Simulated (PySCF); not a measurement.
The third ionisation energy along the halogens

All values are computed (PySCF 2.14, energy differences of UHF-based or UKS calculations, no spin-orbit coupling). Values in eV. The last column holds reference values (NIST; (s) semi-empirical, (t) theoretical, else measured). Unmarked ones compare directly (S terms, centres of terms, or small fine structure); those marked * lie between the lowest fine-structure levels and include a spin-orbit shift.

```tsv
element	configurations	SCS-MP2 (valence)	CCSD (valence)	CCSD(T) (valence)	LDA	PBE0	r2SCAN	reference
F (aug-cc-pVTZ with one added diffuse shell each of s, p, d, f type, non-relativistic)	[He] 2s2 2p3 → [He] 2s2 2p2	62.566	62.604	62.605	63.156	62.913	63.157	62.708 (s) *
Cl (aug-cc-pV(T+d)Z with one added diffuse shell each of s, p, d, f type, non-relativistic)	[Ne] 3s2 3p3 → [Ne] 3s2 3p2	39.418	39.543	39.579	39.668	39.667	39.833	39.8 ± 0.11 (s) *
Br (aug-cc-pVTZ-PP with one added diffuse shell each of s, d, f type with ECP10MDF, ECP)	[Ar] 3d10 4s2 4p3 → [Ar] 3d10 4s2 4p2	35.012	35.131	35.158	35.186	35.152	35.395	34.871 ± 0.019 *
I (aug-cc-pVTZ-PP with one added diffuse shell each of d, f type with ECP28MDF, ECP)	[Kr] 4d10 5s2 5p3 → [Kr] 4d10 5s2 5p2	30.167	30.277	30.300	30.485	30.399	30.571	29.57 ± 0.025 *
At (aug-cc-pVTZ-PP with one added diffuse shell each of d, f type with ECP60MDF, ECP)	[Xe] 4f14 5d10 6s2 6p3 → [Xe] 4f14 5d10 6s2 6p2	28.483	28.600	28.616	28.852	28.743	28.881	26.58 ± 0.05 (s) *
```

For At a determinant mixes LS terms or the coupling is close to jj, so these rows are model values.

"Valence" correlates the outer s and p shells and, in groups 3 to 12 and the f block, the outer d or f shell, open or full, or the next shell where the ion has no valence electron left; the wider scheme adds the next inner shell.
